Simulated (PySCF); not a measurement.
Ranking problems on computed properties.

Each SMILES stands for a single optimised conformer of the isolated species (atoms past krypton carry core potentials, spin–orbit coupling is left out); the electronic structure was computed with PySCF and density fitting.

Dipoles, sizes and rotational constants follow the conformer. The torsions of the flexible species, by atom-mapped SMILES:
- `[CH3:1][O:2][CH2:3][O:4][CH2:5]/[CH:6]=[CH:7]\[Br:8]`: C1–O2–C3–O4 67°, O2–C3–O4–C5 67°, C3–O4–C5–C6 -176°, O4–C5–C6–C7 179°
- `[O:1]=[C:2]([OH:3])[c:4]1[cH:5][cH:6][n:7][cH:8][cH:9]1`: O1–C2–C4–C5 177°, H–O3–C2–O1 0°
- `[CH3:1][CH2:2][O:3][B:4]([O:5][CH3:6])[O:7][CH3:8]`: C1–C2–O3–B4 83°, C2–O3–B4–O5 -178°, O3–B4–O5–C6 3°, O3–B4–O7–C8 179°

(1) Rank by lowest singlet excitation, highest first (TDDFT B3LYP/def2-SVPD at PBE0-D3(BJ)/def2-SVP geometries).
A. `O=C(O)c1ccncc1`
B. `COCOC/C=C\Br`
C. `C=C(F)C#N`
D. `CCOB(OC)OC`
E. `[H][In]([H])[C](F)(F)F`

(2) Rank by electronic spatial extent ⟨r²⟩ about the centre of nuclear charge, highest first (B3LYP/def2-SVPD at PBE0-D3(BJ)/def2-SVP geometries).
A. `C=C(F)C#N`
B. `CCOB(OC)OC`
C. `COCOC/C=C\Br`
D. `OC(=O)c1ccncc1`

(3) By how much do the two ends of that ranking differ?

(4) Rank by HOMO–LUMO gap, lowest first (B3LYP/def2-SVPD at PBE0-D3(BJ)/def2-SVP geometries).
A. `CCOB(OC)OC`
B. `F[C](F)(F)[InH2]`
C. `C=C(F)C#N`
D. `COCOC/C=C\Br`
E. `O=C(O)c1ccncc1`

(5) Rank by vertical ionisation energy, lowest first (ΔSCF B3LYP/def2-SVPD at PBE0-D3(BJ)/def2-SVP geometries).
A. `[Si](Cl)(Cl)(Cl)N(CC)C`
B. `F[C](F)(F)[InH2]`
C. `C=C(F)C#N`
D. `O=C(O)c1ccncc1`

(6) Rank by static isotropic polarisability, lowest first (B3LYP/def2-SVPD at PBE0-D3(BJ)/def2-SVP geometries).
A. `CCOB(OC)OC`
B. `F[C](F)(F)[InH2]`
C. `C=C(F)C#N`
D. `COCOC/C=C\Br`
E. `O=C(O)c1ccncc1`

(7) Rank by HOMO energy, lowest first (B3LYP/def2-SVPD at PBE0-D3(BJ)/def2-SVP geometries).
A. `c1c(C(O)=O)ccnc1`
B. `C=C(F)C#N`
C. `[H][In]([H])[C](F)(F)F`
D. `COCOC/C=C\Br`
E. `CCOB(OC)OC`

(8) By how much do the two ends of that ranking differ?

## Answers

(1) D (7.20 eV), C (6.24 eV), B (5.64 eV), E (4.40 eV), A (4.05 eV).

(2) C (2415 bohr²), B (1199 bohr²), D (1149 bohr²), A (381 bohr²).

(3) By 2034 bohr², between `COCOC/C=C\Br` and `C=C(F)C#N`.

(4) E (5.19 eV), B (5.43 eV), C (6.20 eV), D (6.47 eV), A (8.11 eV).

(5) A (8.94 eV), D (9.72 eV), B (10.44 eV), C (10.88 eV).

(6) C (42.6 au), B (53.8 au), A (76.5 au), E (82.5 au), D (94.9 au).

(7) B (-8.33 eV), C (-8.06 eV), E (-7.90 eV), A (-7.51 eV), D (-6.98 eV).

(8) By 1.35 eV, between `COCOC/C=C\Br` and `C=C(F)C#N`.

Time and hardware: 6 timed runs behind this (TDDFT B3LYP/def2-SVPD; inputs of 7 to 19 atoms) needed 20 s to 4.9 min of wall time each (median 2 min), on one thread of AMD EPYC (where recorded). Some hosts were shared with other jobs, which can slow a run.
